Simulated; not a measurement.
C$_{2}$H$_{8}$FHfN, SMILES `[CH3][Hf]([CH3])([NH2])[F]`. The species carries charge 0 and has multiplicity 1. Hf: def2 effective core potential.

Cartesian coordinates in Å:
```
C 0.078 -1.128 -1.591
Hf 0.524 0.446 -0.086
C 0.147 -0.546 1.868
N -0.828 1.936 -0.310
F 2.336 1.042 -0.221
H 0.281 -0.803 -2.617
H 0.681 -2.026 -1.408
H -0.975 -1.434 -1.552
H 0.383 0.097 2.723
H -0.903 -0.845 1.970
H 0.753 -1.456 1.968
H -1.830 1.801 -0.267
H -0.647 2.916 -0.476
```

(1) What are the harmonic wavenumbers in cm⁻¹ at PBE0-D4/def2-TZVP (finite differences of forces, unscaled)? (Estimate.)

(2) Is this a minimum?

(3) Give the ideal-gas thermochemistry at 298.15 K and 1 bar (rigid rotor, harmonic oscillator; point group Cs, symmetry number 1).

(4) And at 400, 500, 600, 800 and 1000 K?

## Answers

(1) Computed: 50, 73, 93, 125, 132, 142, 144, 185, 432, 455, 457, 494, 498, 511, 522, 529, 640, 644, 1180, 1183, 1416, 1416, 1422, 1424, 1546, 3009, 3011, 3088, 3090, 3098, 3098, 3558, 3649.

(2) Yes, all 33 modes are real.

(3) Zero-point energy 247.1 kJ/mol; H(298) − E = 277.7 kJ/mol; entropy 429.3 J/(mol·K), of which translation 177.4, rotation 115.0, vibration 136.9; G(298) − E = 149.7 kJ/mol. Modes under 100 cm⁻¹ are hindered rotations or soft bends, so the harmonic entropy is rough.

(4) 
```csv
T (K),H − E (kJ/mol),S (J/mol/K),G − E (kJ/mol)
400,294.2,476.9,103.5
500,312.2,517.0,53.7
600,331.6,552.3,0.2
800,373.7,612.7,-116.5
1000,419.3,663.6,-244.2
```

Wall times of runs on this molecule (13 atoms): PBE0-D4/def2-TZVP relaxation, 75 s; PBE0-D4/def2-TZVP vibrational analysis, 3 min. They ran on one NVIDIA H100 GPU, with 2 threads (processor not recorded). Some GPUs were shared, so the times are rough. The program was a development build.
